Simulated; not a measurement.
Input (CCSD(T)/def2-SVPD):

Input:
```yaml
crystal:
  periodic: [false, false, false]
  atoms:
    - {symbol: Co, position_ang: [0.00000000, 0.00000000, 0.00000000]}
basis:
  gaussian:
    orbitals: def2-SVPD
total_charge: 1
magnetization: {spin_polarized: true, initial_magnetization: 2}
correlation: {method: ccsd_t, electrons: outside_noble_gas}
scf: {lower_state_search: full}
```

Output:

```
Functional definition: HF
integrals: 0.01 GiB planned
257 factors; integrals over basis functions are off by at most 8.9e-5 eV
mean field: 0.06 GiB planned
mean field evaluation 1: about -37566.1398 eV, gradient 5.7e1 eV
mean field evaluation 2: about -37566.2087 eV, gradient 5.7e1 eV
mean field evaluation 4: about -37576.0216 eV, gradient 8.6e-1 eV
mean field evaluation 8: about -37576.0795 eV, gradient 3.2e-3 eV
mean field evaluation 16: about -37576.1817 eV, gradient 1.1e0 eV
mean field evaluation 32: about -37575.8140 eV, gradient 5.8e-1 eV
mean field evaluation 64: about -37576.0740 eV, gradient 1.6e0 eV
mean field evaluation 96: about -37577.4525 eV, gradient 8.2e-4 eV
mean field evaluation 128: about -37573.4808 eV, gradient 3.2e1 eV
mean field evaluation 160: about -37575.7798 eV, gradient 2.4e0 eV
mean field evaluation 192: about -37577.4512 eV, gradient 1.3e-1 eV
mean field evaluation 224: about -37575.8820 eV, gradient 7.1e-2 eV
mean field evaluation 256: about -37575.8073 eV, gradient 1.5e0 eV
mean field evaluation 288: about -37573.7767 eV, gradient 2.8e1 eV
mean field evaluation 320: about -37575.7767 eV, gradient 4.0e-1 eV
mean field evaluation 352: about -37577.4142 eV, gradient 3.1e0 eV
mean field evaluation 384: about -37379.7188 eV, gradient 8.9e1 eV
mean field evaluation 416: about -37576.0795 eV, gradient 1.8e-6 eV
mean field evaluation 448: about -37576.4980 eV, gradient 6.1e-3 eV
mean field evaluation 480: about -37575.8839 eV, gradient 1.0e-1 eV
mean field evaluation 512: about -37573.9383 eV, gradient 2.3e1 eV
mean field evaluation 544: about -37576.4598 eV, gradient 1.2e1 eV
mean field evaluation 576: about -37575.8721 eV, gradient 1.7e-1 eV
mean field evaluation 608: about -37575.8807 eV, gradient 5.0e-2 eV
mean field evaluation 640: about -37575.8801 eV, gradient 9.6e-1 eV
mean field evaluation 672: about -37576.4980 eV, gradient 3.4e-4 eV
mean field evaluation 704: about -37577.4525 eV, gradient 2.8e-2 eV
mean field evaluation 736: about -37577.0030 eV, gradient 9.5e-1 eV
mean field evaluation 768: about -37575.8824 eV, gradient 3.4e-2 eV
mean field evaluation 800: about -37575.8545 eV, gradient 1.8e-1 eV
mean field evaluation 832: about -37575.8811 eV, gradient 6.4e-1 eV
mean field evaluation 864: about -37575.5894 eV, gradient 1.0e0 eV
mean field evaluation 896: about -37575.8766 eV, gradient 1.7e-1 eV
mean field evaluation 928: about -37575.5619 eV, gradient 1.4e0 eV
mean field evaluation 960: about -37575.8765 eV, gradient 2.0e-1 eV
mean field evaluation 992: about -37575.8792 eV, gradient 4.0e-1 eV
mean field evaluation 1024: about -37575.8797 eV, gradient 4.1e-4 eV
mean field evaluation 1056: about -37575.3444 eV, gradient 1.5e0 eV
mean field evaluation 1088: about -37575.7371 eV, gradient 2.2e-1 eV
mean field evaluation 1120: about -37575.7339 eV, gradient 6.4e-1 eV
mean field evaluation 1152: about -37575.1427 eV, gradient 9.1e0 eV
mean field evaluation 1184: about -37574.4849 eV, gradient 8.3e-1 eV
mean field evaluation 1216: about -37574.4406 eV, gradient 5.8e-1 eV
mean field evaluation 1248: about -37574.3614 eV, gradient 6.2e0 eV
mean field evaluation 1280: about -37569.8594 eV, gradient 3.3e1 eV
mean field evaluation 1312: about -37572.3103 eV, gradient 1.9e1 eV
mean field evaluation 1344: about -37572.0199 eV, gradient 3.2e1 eV
mean field evaluation 1376: about -37575.8712 eV, gradient 1.8e-1 eV
mean field -37577.45252129 eV, -1380.9459092453 hartree, gradient 2.1e-6 eV, S^2 3.004475; 29 other end points of the search recorded, 0 dependent functions left out
determinant -37577.45252129 eV, -1380.9459092453 hartree, with singles and doubles -37580.74748636 eV, -1381.0669969782 hartree
determinant -37576.99517288 eV, -1380.9291020011 hartree, with singles and doubles -37580.51119414 eV, -1381.0583133993 hartree
determinant -37576.49797276 eV, -1380.9108302338 hartree, with singles and doubles -37581.08927801 eV, -1381.0795575897 hartree
determinant -37576.07949192 eV, -1380.8954513466 hartree, with singles and doubles -37580.83461139 eV, -1381.0701987640 hartree
determinant -37575.88400169 eV, -1380.8882672133 hartree, with singles and doubles -37579.96919081 eV, -1381.0383951442 hartree
determinant -37575.87972018 eV, -1380.8881098704 hartree, with singles and doubles -37579.90496004 eV, -1381.0360347071 hartree
determinant -37575.79724699 eV, -1380.8850790368 hartree, with singles and doubles -37579.78848350 eV, -1381.0317542732 hartree
determinant -37575.64135455 eV, -1380.8793500952 hartree, with singles and doubles -37579.31868228 eV, -1381.0144893969 hartree
determinant -37574.74593422 eV, -1380.8464440050 hartree, with singles and doubles -37578.20742261 eV, -1380.9736513570 hartree
determinant -37574.47294813 eV, -1380.8364119512 hartree, with singles and doubles -37578.19168439 eV, -1380.9730729880 hartree
determinant -37577.45252129 eV, -1380.9459092453 hartree, with singles and doubles -37580.80936843 eV, -1381.0692711023 hartree
determinant -37576.49797276 eV, -1380.9108302338 hartree, with singles and doubles -37581.08931523 eV, -1381.0795589575 hartree
determinant -37576.07949192 eV, -1380.8954513466 hartree, with singles and doubles -37580.84193137 eV, -1381.0704677681 hartree
9 core orbitals not correlated
reference -37576.49797276 eV, -1380.9108302338 hartree; 5, 3 occupied and 20, 22 virtual orbitals, 257 factors
second order -4.81242924 eV of doubles, -0.00000000 eV of singles
coupled cluster: 0.05 GiB planned
cycle   1  -4.59134091 eV  change    1.6e-6 eV  update   1.9e-6
perturbative correction -0.10058286 eV, -0.0036963521 hartree
Total energy: -37581.18989653 eV, -1381.0832552521 hartree
```
